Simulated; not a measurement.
Values are calculated unless marked as measured or tabulated.
Dispersion coefficients C6 (hartree bohr^6) between ground-configuration atoms and ions, from the Casimir-Polder integral (3/pi) of alpha_A(iw) alpha_B(iw). Code: a radial shooting solver on a logarithmic mesh with Libxc functionals. Model: scalar-relativistic Kohn-Sham, LDA (Slater exchange, VWN5 correlation), spin-polarised, spherical densities, finite nucleus; Fermi nuclear charge, rms radius of each element as measured or else 0.836 A^(1/3) + 0.57 fm. Response by self-consistent Sternheimer equations with the Hartree and adiabatic LDA kernel, the relativistic mass of each level held fixed and spin-orbit coupling left out.

C6,Ne,Mg2+,Al3+,Si4+,P5+,S6+,Cl7+,Ar8+
Ne,7.403,,,,,,,
Mg2+,1.943,0.6232,,,,,,
Al3+,1.179,0.4020,0.2651,,,,,
Si4+,0.7621,0.2721,0.1827,0.1279,,,,
P5+,0.5160,0.1910,0.1302,0.09238,0.06751,,,
S6+,0.3624,0.1381,0.09535,0.06842,0.05052,0.03816,,
Cl7+,0.2623,0.1024,0.07141,0.05175,0.03855,0.02936,0.02276,
Ar8+,0.1946,0.07743,0.05451,0.03984,0.02992,0.02295,0.01792,0.01419

Static polarisabilities (bohr^3): Ne ([Ne]) 3.055, Mg2+ ([Ne]) 0.5134, Al3+ ([Ne]) 0.2831, Si4+ ([Ne]) 0.1713, P5+ ([Ne]) 0.1105, S6+ ([Ne]) 0.07490, Cl7+ ([Ne]) 0.05270, Ar8+ ([Ne]) 0.03823. The combination rule 2 Ca Cb / ((alpha_b/alpha_a) Ca + (alpha_a/alpha_b) Cb) gives 0.03940 for Si4+-Ar8+, against 0.03984 from the integral.

Time and hardware: 8 timed runs behind this took 0.23 to 0.25 s of wall time each (median 0.24 s), on one thread (processor not recorded).
